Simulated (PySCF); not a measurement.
C₃H₉GeO₃, charge +1, singlet, geometry from GFN2-xTB (a state made from the parent by changing its charge); CAMB3LYP/STO-3G run with PySCF.

A correct input:

The PySCF input:
```python
from pyscf import gto, scf, dft

mol = gto.M(
    atom='''
C    -0.743885    2.761604   -0.201252
O     0.182743    1.682910    0.022059
Ge    0.004906   -0.001139   -0.028638
O     1.337343   -0.999235    0.286038
C     2.737824   -0.717052    0.462411
O    -1.538904   -0.680313   -0.187474
C    -1.994868   -2.043486   -0.264592
H    -0.825147    2.970711   -1.267480
H    -1.728016    2.555014    0.219122
H    -0.299125    3.614932    0.313461
H     2.906817    0.189390    1.043541
H     3.123003   -1.578721    1.010176
H     3.230043   -0.641465   -0.506686
H    -3.040957   -2.000043    0.043103
H    -1.922729   -2.404153   -1.290193
H    -1.444757   -2.702504    0.406983
''',
    basis='sto-3g',
    charge=1,
    spin=0,
    verbose=3,
)

mf = dft.RKS(mol)
mf.xc = 'camb3lyp'
mf.kernel()
```

It converges to -2393.61880 Eh.

Edit:
```diff
     charge=1,
-    spin=0,
+    spin=1,
 )
```

Question: Predict the outcome of the edited job.

Answer: spin was given the multiplicity 2S+1, but PySCF reads 2S. The run stops with an error: `RuntimeError: Electron number 82 and spin 1 are not consistent`.

Edit:
```diff
 mf.xc = 'camb3lyp'
+mf.disp = 'd3-bj'
 mf.kernel()
```

Question: What happens when this is run?

Answer: The dispersion key is misspelt. The run stops with an error: `ValueError: Unknown dispersion version d3-bj.`.

Edit:
```diff
 mf = dft.RKS(mol)
-mf.xc = 'camb3lyp'
+mf.xc = 'camb3lyyp'
 mf.kernel()
```

Question: What does the program do after this edit?

Answer: The functional is misspelt as camb3lyyp. The run stops with an error: `KeyError: "LibXCFunctional: name 'CAMB3LYYP' not found."`.
